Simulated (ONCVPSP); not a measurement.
# Building the ONCV potential for Ra (Z = 88) (PBE, scalar-relativistic).

```
Element                 : Ra
Generator               : ONCVPSP 4.0.1
Type                    : optimised norm-conserving Vanderbilt (ONCV)
Functional              : PBE
Relativity              : scalar-relativistic
Frozen core             : [Xe] 4f14 5d10
Valence charge          : 10
Reference configuration : 6s2 6p6 7s1.75 7p0.25
Partial waves           : 6s+7s: rc 2.55 bohr, ncon 5, nbas 9, qcut 6.1 1/bohr, 2 projectors; 6p+7p: rc 3.85 bohr, ncon 4, nbas 8, qcut 3.8 1/bohr, 2 projectors; d scattering state at 0.2 Ha: rc 2.55 bohr, ncon 3, nbas 8, qcut 4.4 1/bohr, local
Local potential         : the d channel
Core correction         : none
```

**Question.** Does this generation succeed?

**Answer.** No. ONCVPSP 4.0.1 stopped with "ERROR pspot: first pseudo wave function has node, program will stop": the optimised pseudo-wave of the first projector has a node, so the radial equation cannot be inverted for a potential. It happened in the s channel.

Time and hardware: the ONCVPSP run behind this lasted 0.32 s of wall time on one thread (processor not recorded).
